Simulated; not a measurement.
Isolated molecules relaxed with PBE0-D4/def2-TZVP; ΔE leaves out vibrations. CBS: MP2 limit from def2 TZ/QZ plus the TZ coupled-cluster correction, frozen cores. For Ge, Se outer-core shells are correlated without core-valence functions, which leaves a few kJ/mol of doubt a bond. Scalar relativity is left out up to krypton.

Reaction (ligand exchange at a Ge–C bond): `[GeH3][C]#[C][GeH3]` + `[GeH3][SeH]` → `[GeH3][Se][GeH3]` + `C#[C][GeH3]`

`[GeH3][C]#[C][GeH3]`:

Cartesian coordinates in Å:
```
Ge -0.867 1.844 1.459
C -0.211 0.446 0.352
C 0.209 -0.446 -0.353
Ge 0.867 -1.844 -1.458
H -1.602 2.864 0.580
H -1.830 1.244 2.491
H 0.319 2.511 2.165
H 0.856 -1.367 -2.916
H -0.040 -3.069 -1.296
H 2.298 -2.183 -1.023
```

`[GeH3][SeH]`:

```xyz
6

Ge    0.558    0.176   -0.132
Se   -1.216   -0.612    1.204
H     0.239    1.576   -0.676
H     1.768    0.228    0.809
H     0.822   -0.791   -1.295
H    -2.172   -0.575    0.090
```

`[GeH3][Se][GeH3]`:

Cartesian coordinates in Å:
```
Ge -0.254 0.674 1.587
Se 1.120 -0.984 0.635
Ge 0.305 -0.719 -1.558
H 0.046 2.038 0.945
H 0.083 0.695 3.083
H -1.733 0.318 1.370
H 0.568 0.715 -2.047
H -1.204 -1.006 -1.595
H 1.069 -1.732 -2.419
```

`C#[C][GeH3]`:

```xyz
7

C     1.197    0.432   -1.548
C     0.477    0.172   -0.617
Ge   -0.657   -0.237    0.850
H     1.834    0.662   -2.371
H    -1.639    0.923    1.049
H    -1.419   -1.530    0.536
H     0.208   -0.422    2.102
```

```tsv
species	CCSD(T)/CBS(def2) energy (Eh)
`[GeH3][C]#[C][GeH3]`	-4231.86506
`[GeH3][SeH]`	-4479.23116
`[GeH3][Se][GeH3]`	-6556.56757
`C#[C][GeH3]`	-2154.54588
```

(1) Work out ΔE.

Largest T1 diagnostic among the species: 0.012.

## Answers

(1) ΔE = (-6556.56757) + (-2154.54588) − (-4231.86506) − (-4479.23116) = -0.01723 Eh = -0.47 eV.

At CCSD(T), def2-SVP lies +0.09 eV from the extrapolated value and def2-TZVPP +0.07 eV. Leaving LDA and LC-ωPBE aside and taking each functional with its dispersion term where it has one, the values, not all of them listed here, spread over 0.09 eV, from BHLYP-D4 to B97M-V. The D4 term adds −0.05 eV with B3LYP and −0.03 eV with PBE0; it sums over pairs of atoms, weighted by their polarisabilities, and B3LYP, whose exchange is more repulsive, gets the larger term.

B3LYP here is the variant with VWN-RPA as its local correlation; programs differ in this.

Wall times of runs on species here (6 to 10 atoms): LC-wPBE/def2-TZVPP single point (2 runs), 1.9 to 2.4 s each on 4 threads; BHLYP-D4/def2-TZVPP single point (4 runs), 1.8 to 3.4 s each on 2 to 4 threads; CCSD(T)/def2-SVP single point (4 runs), 2.4 to 11 s each on 2 to 4 threads; B97M-V/def2-TZVPP single point (4 runs), 4.6 to 8 s each on 2 to 4 threads; CCSD(T)/def2-TZVPP single point (4 runs), 23 s to 3.1 min each on 2 to 4 threads; PBE0-D4/def2-TZVP vibrational analysis (4 runs), 59 s to 2.4 min each on 2 to 4 threads. They ran on Arm Neoverse N1 or Arm Neoverse V2 (where recorded). Some hosts were shared, so the times are rough. The program was a development build.
